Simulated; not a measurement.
Molecular dynamics of H₂O₂Zn

Input file:

```yaml
crystal:
  periodic: [false, false, false]
  atoms:
    - { symbol: Zn, position_ang: [-0.065282, -0.119519, -2.0e-06] }
    - { symbol: O, position_ang: [-0.023386, -0.060578, 1.756187] }
    - { symbol: H, position_ang: [-0.872887, -0.150454, 2.20137] }
    - { symbol: O, position_ang: [-0.038333, -0.052442, -1.756191] }
    - { symbol: H, position_ang: [0.345088, -0.815807, -2.201363] }
basis:
  gaussian: { orbitals: def2-SVP }
hamiltonian:
  xc: cam_b3lyp
  dispersion: d4
md:
  timestep: 1.0
  n_steps: 300
  ensemble: nvt_langevin
  temperature: 700.0
  initial_velocities: maxwell_boltzmann
  seed: 796134
  friction: 0.01
```

Launched with:

```bash
$ dft run input.yaml --threads 1 --pin off --max-ram 2048MiB --backend cpu --events-out ev --progress --plain --runs-dir out
```

It starts from a relaxed structure.

Output, in part (step lines, the closing report, with atoms numbered from 0):

```
md step     0: t =     0.00 fs  T =   560.0 K  F+E_penalty+E_count = -52538.39589720 eV  E_kin = 0.361928 eV  (26 SCF iters)
[... lines left out ...]
Total energy: -52538.10337232 eV, -1930.7396873273 hartree
Atom 0 at     0.873796    -0.494903    -0.472142 Å, force     0.353672     0.994227     3.316334 eV/Å
Atom 1 at     0.817555     0.101930     1.191993 Å, force    -0.600629    -0.590654    -0.597340 eV/Å
Atom 2 at     1.563441     0.657574     1.344320 Å, force     0.930309     0.831662     0.512926 eV/Å
Atom 3 at     0.503501    -1.173567    -1.919912 Å, force    -0.632974    -1.813435    -3.670027 eV/Å
Atom 4 at     0.771422    -1.999968    -2.352515 Å, force    -0.050379     0.578201     0.438107 eV/Å
Dipole moment:     0.487505    -0.070853    -0.203653 e Å
```

The steps, from the saved trajectory:

```
time (fs)  T (K)  potential energy less start (eV)
        0    560                             0.000
       10    308                             0.176
       20    354                             0.093
       30    396                             0.190
       40    455                             0.108
       50    312                             0.219
       60    295                             0.169
       70    444                             0.172
       80    490                             0.197
       90    657                             0.093
      100    623                             0.170
      110    907                             0.101
      120    802                             0.164
      130    589                             0.137
      140    529                             0.162
      150    852                             0.046
      160    666                             0.215
      170    684                             0.083
      180    502                             0.073
      190    514                             0.078
      200    499                             0.077
      210    639                             0.084
      220    616                             0.256
      230   1049                             0.130
      240    825                             0.258
      250    670                             0.233
      260    654                             0.168
      270    367                             0.340
      280    606                             0.293
      290    566                             0.256
      300    468                             0.293
```

All steps were run. A run of 0.3 ps of so small a system gives no equilibrium averages.

The same pairs are bonded in the first frame and the last. Pairs count as bonded within 1.25 times the sum of covalent radii (0.12 Å more for H–H).

Last frame:

```xyz
5
Properties=species:S:1:pos:R:3
Zn 0.874 -0.495 -0.472
O 0.818 0.102 1.192
H 1.563 0.658 1.344
O 0.503 -1.174 -1.920
H 0.771 -2.000 -2.353
```

Run time: 6.9 min on 1 thread of Intel(R) Xeon(R) 6975P-C (Granite Rapids) (shared host), peak memory 0.16 GiB.
